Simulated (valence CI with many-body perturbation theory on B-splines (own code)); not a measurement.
The numbers below are computed, except where a source is named.
**Sensitivity of CI+MBPT for Ts XLV**

Level of theory: valence CI with perturbative core correlation (CI+MBPT): five valence electrons over a frozen Dirac-Fock core [Xe] 4f14, radial functions for each j: 6 s, 6 p, 5 d, 5 f, 1 g, with the one-electron correlation potential Σ1 (screened to all orders), the two-electron term Σ2, the three-electron term Σ3, Breit, model QED; selected single and double excitations, second order for the rest, scaled by the run's own slope (own B-spline code, finite nucleus).

No measured spectrum was set against this ion. As an estimate, large intervals hold to a few tenths of a per cent, small ones and those within an open d or f shell to about a per cent. Only levels of the ground parity were solved; by the run's estimate the other parity begins above the list, which can be wrong where configurations are misplaced. The start configuration was taken from a lighter ion of the sequence.

The reference run has the lowest level (5d3/2^4 5d5/2) J=5/2 and an ionisation energy of 1713.97 eV. Its largest variational space holds 10000 state functions.

Levels are named by their leading jj configuration (3d3/2^4 stands for four electrons in 3d with j = 3/2), which in mixed levels can hold well under half, so a name can repeat and another be missing. Letters in brackets count levels of one name in rising energy.

Changed runs:
A. correlating orbitals by l 3 3 3 3 1 → 4 4 0 0 0; scale of Σ1 1 → 0.8
B. orbitals per symmetry with explicit Σ2 and valence Breit (the others get mean screening factors) 5 → 7
C. scale of Σ1 1 → 0; scale of Σ2 1 → 0; three-electron term on → off
D. scale of Σ2 1 → 3 (bad on purpose)

Excitation energies of the reference run in cm⁻¹, and shifts in cm⁻¹:

| Level | Reference | A | B | C | D |
| --- | --- | --- | --- | --- | --- |
| (5d3/2^3 5d5/2^2) J=5/2 [a] | 378822 | -1280 | +2.8 | -5743 | +5340 |
| (5d3/2^3 5d5/2^2) J=7/2 [a] | 410824 | -299 | -0.3 | -3633 | +2505 |
| (5d3/2^3 5d5/2^2) J=3/2 [a] | 415541 | -290 | +8.6 | -4743 | +4998 |
| (5d3/2^3 5d5/2^2) J=11/2 | 419160 | -272 | -0.1 | -2320 | -22 |
| (5d3/2^3 5d5/2^2) J=9/2 | 432067 | +332 | -1.9 | -2111 | +139 |
| (5d3/2^3 5d5/2^2) J=5/2 [b] | 442345 | +708 | -3.2 | -2973 | +2197 |
| (5d3/2^3 5d5/2^2) J=7/2 [b] | 453518 | +811 | -3.7 | -1717 | +217 |
| (5d3/2^3 5d5/2^2) J=1/2 | 454976 | +999 | -2.6 | -3058 | +2735 |
| (5d3/2^3 5d5/2^2) J=3/2 [b] | 505839 | +1799 | -3.1 | -2967 | +4780 |
| (5d3/2^2 5d5/2^3) J=5/2 [a] | 785756 | -1880 | +3.6 | -10723 | +10824 |
| (5d3/2^2 5d5/2^3) J=7/2 [a] | 812310 | -982 | +1.9 | -8628 | +7686 |
| (5d3/2^2 5d5/2^3) J=11/2 | 817647 | -992 | +1.6 | -7382 | +5169 |
| Ionisation energy (eV) | 1713.97 | -0.71 | +0.00075 | -5.08 | +5.72 |

Time and hardware: 5 timed runs behind this took 37 to 70 s of wall time each (median 67 s), on one thread of Arm Neoverse V2. The hosts were shared with other jobs, which can slow a run.
